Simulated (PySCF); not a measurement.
Members of one series of related molecules.

All values: PBE0/pcSseg-1 (PySCF) at GFN2-xTB geometries, gas phase, one conformer each.

(1) Rank by HOMO–LUMO gap, highest first.
A. `CCNC(=O)[C@H]1C[SiH2][SiH2]1`
B. `C[SiH2]NC(=O)[C@@H]1CC[SiH2]1`
C. `CCNC(=O)C1=CC[SiH2]1`
D. `CCNC(=O)[C@@H]1CC[SiH2]1`
E. `CCNC(=S)[C@@H]1CC[SiH2]1`
F. `CCNC(=O)[C@@H]1[SiH2]CC1=O`

(2) Rank by dipole moment, highest first.
A. `[CH3:1][CH2:2][NH:3][C:4](=[O:5])[C@@H:6]1[SiH2:7][CH2:8][C:9]1=[O:10]` with C1–C2–N3–C4 104°, C2–N3–C4–O5 7°, N3–C4–C6–Si7 152°, C4–C6–Si7–C8 -128°, C6–Si7–C8–C9 9°, Si7–C8–C9–O10 163°, C4–C6–C9–C8 132°
B. `[CH3:1][CH2:2][NH:3][C:4](=[O:5])[C@H:6]1[CH2:7][SiH2:8][SiH2:9]1` with C1–C2–N3–C4 -108°, C2–N3–C4–O5 -5°, N3–C4–C6–C7 142°, C4–C6–C7–Si8 75°, C6–C7–Si8–Si9 24°, C7–Si8–Si9–C6 -19°, C4–C6–Si9–Si8 -87°
C. `[CH3:1][CH2:2][NH:3][C:4](=[O:5])[CH:6]1[SiH2:7][CH2:8][SiH2:9]1` with C1–C2–N3–C4 110°, C2–N3–C4–O5 5°, N3–C4–C6–Si7 110°, C4–C6–Si7–C8 102°, C6–Si7–C8–Si9 7°, Si7–C8–Si9–C6 -7°, C4–C6–Si9–C8 -103°
D. `[CH3:1][CH2:2][NH:3][C:4](=[O:5])[C:6]1=[CH:7][CH2:8][SiH2:9]1` with C1–C2–N3–C4 -113°, C2–N3–C4–O5 -4°, N3–C4–C6–C7 23°
E. `[CH3:1][CH2:2][NH:3][C:4](=[S:5])[C@@H:6]1[CH2:7][CH2:8][SiH2:9]1` with C1–C2–N3–C4 134°, C2–N3–C4–S5 1°, N3–C4–C6–C7 -142°, C4–C6–C7–C8 -130°, C6–C7–C8–Si9 12°, C7–C8–Si9–C6 -10°, C4–C6–Si9–C8 129°
F. `[O:1]=[C:2]([NH:3][CH2:4][SiH3:5])[C@@H:6]1[CH2:7][CH2:8][SiH2:9]1` with O1–C2–N3–C4 1°, C2–N3–C4–Si5 1°, O1–C2–C6–C7 43°, C2–C6–C7–C8 -100°, C6–C7–C8–Si9 -9°, C7–C8–Si9–C6 7°, C2–C6–Si9–C8 107°

(3) Rank by the lowest Hirshfeld charge on any atom, highest value first.
A. `CCNC(=O)C1=CC[SiH2]1`
B. `CCNC(=O)[C@@H]1CC[SiH2]1`
C. `CCNC(=O)[C@H]1C[SiH2][SiH2]1`
D. `O=C(NC[SiH3])[C@@H]1CC[SiH2]1`
E. `C[SiH2]NC(=O)[C@@H]1CC[SiH2]1`
F. `N(CC)C(=S)[C@H]1[SiH2]CC1`

Results:

(1) B (7.28 eV), D (7.12 eV), A (7.00 eV), C (6.18 eV), F (6.05 eV), E (5.23 eV).

(2) F (4.76 D), E (4.16 D), D (3.77 D), B (3.47 D), C (2.94 D), A (1.75 D).

(3) D (-0.202 e), F (-0.221 e), C (-0.248 e), E (-0.259 e), B (-0.284 e), A (-0.296 e).

All values together:

```csv
SMILES,change,formula,μ (D),HOMO (eV),LUMO (eV),lowest IAO charge (e),highest IAO charge (e),lowest Hirshfeld charge (e),highest Hirshfeld charge (e)
CCNC(=O)[C@@H]1CC[SiH2]1,parent,C6H13NOSi,3.38,-7.13,-0.01,-0.542 (C),+0.750 (Si),-0.284 (O),+0.353 (Si)
C=CNC(=O)[C@H]1CC[SiH2]1,C-C bond made double,C6H11NOSi,3.36,-6.56,-0.28,-0.542 (C),+0.753 (Si),-0.270 (O),+0.359 (Si)
CNC(=O)[C@H]1CC[SiH2]1,terminal C group replaced by H,C5H11NOSi,3.43,-7.13,0.05,-0.542 (C),+0.753 (Si),-0.286 (O),+0.355 (Si)
CCNC(=O)C1=CC[SiH2]1,C-C bond made double,C6H11NOSi,3.77,-7.18,-1.00,-0.537 (C),+0.760 (Si),-0.296 (O),+0.356 (Si)
O=C(NC[SiH3])[C@@H]1CC[SiH2]1,C replaced by Si,C5H13NOSi2,4.76,-7.21,-0.17,-0.542 (C),+0.764 (Si),-0.202 (O),+0.360 (Si)
CCNC(=O)[C@H]1C[SiH2][SiH2]1,C replaced by Si,C5H13NOSi2,3.47,-7.14,-0.14,-0.537 (O),+0.503 (Si),-0.248 (O),+0.244 (Si)
C[SiH2]NC(=O)[C@@H]1CC[SiH2]1,C replaced by Si,C5H13NOSi2,3.43,-7.41,-0.13,-0.736 (C),+0.910 (Si),-0.259 (O),+0.371 (Si)
CCNC(=S)[C@@H]1CC[SiH2]1,O replaced by S,C6H13NSSi,4.16,-5.83,-0.59,-0.543 (C),+0.762 (Si),-0.221 (S),+0.353 (Si)
CCNC(=O)[C@@H]1[SiH2]CC1=O,CH2 replaced by C=O,C6H11NO2Si,1.75,-7.17,-1.12,-0.605 (C),+0.759 (Si),-0.290 (O),+0.363 (Si)
CCNC(=O)C1[SiH2]C[SiH2]1,C replaced by Si,C5H13NOSi2,2.94,-7.22,-0.15,-0.830 (C),+0.783 (Si),-0.283 (O),+0.348 (Si)
CCNC(=O)[Si@H]1CC[SiH2]1,C replaced by Si,C5H13NOSi2,3.70,-6.67,-0.49,-0.531 (C),+0.540 (Si),-0.286 (O),+0.265 (Si)
```

Conformers: `[CH3:1][CH2:2][NH:3][C:4](=[O:5])[C@@H:6]1[CH2:7][CH2:8][SiH2:9]1` with C1–C2–N3–C4 110°, C2–N3–C4–O5 8°, N3–C4–C6–C7 -162°, C4–C6–C7–C8 -125°, C6–C7–C8–Si9 10°, C7–C8–Si9–C6 -8°, C4–C6–Si9–C8 125°; `[CH2:1]=[CH:2][NH:3][C:4](=[O:5])[C@H:6]1[CH2:7][CH2:8][SiH2:9]1` with C1–C2–N3–C4 -178°, C2–N3–C4–O5 -1°, N3–C4–C6–C7 166°, C4–C6–C7–C8 124°, C6–C7–C8–Si9 -9°, C7–C8–Si9–C6 7°, C4–C6–Si9–C8 -124°; `[CH3:1][NH:2][C:3](=[O:4])[C@H:5]1[CH2:6][CH2:7][SiH2:8]1` with C1–N2–C3–O4 -1°, N2–C3–C5–C6 158°, C3–C5–C6–C7 127°, C5–C6–C7–Si8 -11°, C6–C7–Si8–C5 9°, C3–C5–Si8–C7 -126°; `[CH3:1][CH2:2][NH:3][C:4](=[O:5])[C:6]1=[CH:7][CH2:8][SiH2:9]1` with C1–C2–N3–C4 -113°, C2–N3–C4–O5 -4°, N3–C4–C6–C7 23°; `[O:1]=[C:2]([NH:3][CH2:4][SiH3:5])[C@@H:6]1[CH2:7][CH2:8][SiH2:9]1` with O1–C2–N3–C4 1°, C2–N3–C4–Si5 1°, O1–C2–C6–C7 43°, C2–C6–C7–C8 -100°, C6–C7–C8–Si9 -9°, C7–C8–Si9–C6 7°, C2–C6–Si9–C8 107°; `[CH3:1][CH2:2][NH:3][C:4](=[O:5])[C@H:6]1[CH2:7][SiH2:8][SiH2:9]1` with C1–C2–N3–C4 -108°, C2–N3–C4–O5 -5°, N3–C4–C6–C7 142°, C4–C6–C7–Si8 75°, C6–C7–Si8–Si9 24°, C7–Si8–Si9–C6 -19°, C4–C6–Si9–Si8 -87°; `[CH3:1][SiH2:2][NH:3][C:4](=[O:5])[C@@H:6]1[CH2:7][CH2:8][SiH2:9]1` with C1–Si2–N3–C4 179°, Si2–N3–C4–O5 0°, N3–C4–C6–C7 -162°, C4–C6–C7–C8 -123°, C6–C7–C8–Si9 8°, C7–C8–Si9–C6 -7°, C4–C6–Si9–C8 124°; `[CH3:1][CH2:2][NH:3][C:4](=[S:5])[C@@H:6]1[CH2:7][CH2:8][SiH2:9]1` with C1–C2–N3–C4 134°, C2–N3–C4–S5 1°, N3–C4–C6–C7 -142°, C4–C6–C7–C8 -130°, C6–C7–C8–Si9 12°, C7–C8–Si9–C6 -10°, C4–C6–Si9–C8 129°; `[CH3:1][CH2:2][NH:3][C:4](=[O:5])[C@@H:6]1[SiH2:7][CH2:8][C:9]1=[O:10]` with C1–C2–N3–C4 104°, C2–N3–C4–O5 7°, N3–C4–C6–Si7 152°, C4–C6–Si7–C8 -128°, C6–Si7–C8–C9 9°, Si7–C8–C9–O10 163°, C4–C6–C9–C8 132°; `[CH3:1][CH2:2][NH:3][C:4](=[O:5])[CH:6]1[SiH2:7][CH2:8][SiH2:9]1` with C1–C2–N3–C4 110°, C2–N3–C4–O5 5°, N3–C4–C6–Si7 110°, C4–C6–Si7–C8 102°, C6–Si7–C8–Si9 7°, Si7–C8–Si9–C6 -7°, C4–C6–Si9–C8 -103°; `[CH3:1][CH2:2][NH:3][C:4](=[O:5])[Si@H:6]1[CH2:7][CH2:8][SiH2:9]1` with C1–C2–N3–C4 -115°, C2–N3–C4–O5 -3°, N3–C4–Si6–C7 -30°, C4–Si6–C7–C8 126°, Si6–C7–C8–Si9 -12°, C7–C8–Si9–Si6 10°, C4–Si6–Si9–C8 -121°.

Give the shifts from the parent, `CCNC(=O)[C@@H]1CC[SiH2]1`.

| SMILES | change in μ (D) | change in HOMO (eV) | change in LUMO (eV) |
| --- | --- | --- | --- |
| C=CNC(=O)[C@H]1CC[SiH2]1 | -0.02 | +0.57 | -0.27 |
| CNC(=O)[C@H]1CC[SiH2]1 | +0.05 | 0.00 | +0.06 |
| CCNC(=O)C1=CC[SiH2]1 | +0.39 | -0.05 | -0.99 |
| O=C(NC[SiH3])[C@@H]1CC[SiH2]1 | +1.38 | -0.08 | -0.16 |
| CCNC(=O)[C@H]1C[SiH2][SiH2]1 | +0.09 | -0.01 | -0.13 |
| C[SiH2]NC(=O)[C@@H]1CC[SiH2]1 | +0.05 | -0.28 | -0.12 |
| CCNC(=S)[C@@H]1CC[SiH2]1 | +0.78 | +1.30 | -0.58 |
| CCNC(=O)[C@@H]1[SiH2]CC1=O | -1.63 | -0.04 | -1.11 |
| CCNC(=O)C1[SiH2]C[SiH2]1 | -0.44 | -0.09 | -0.14 |
| CCNC(=O)[Si@H]1CC[SiH2]1 | +0.32 | +0.46 | -0.48 |

Time and hardware: 11 timed runs behind this (PBE0/pcSseg-1 NMR shielding; inputs of 19 to 22 atoms) needed 28 s to 1.9 min of wall time each (median 50 s), on one thread of various Arm Neoverse and Intel Xeon processors. The hosts were shared with other jobs.
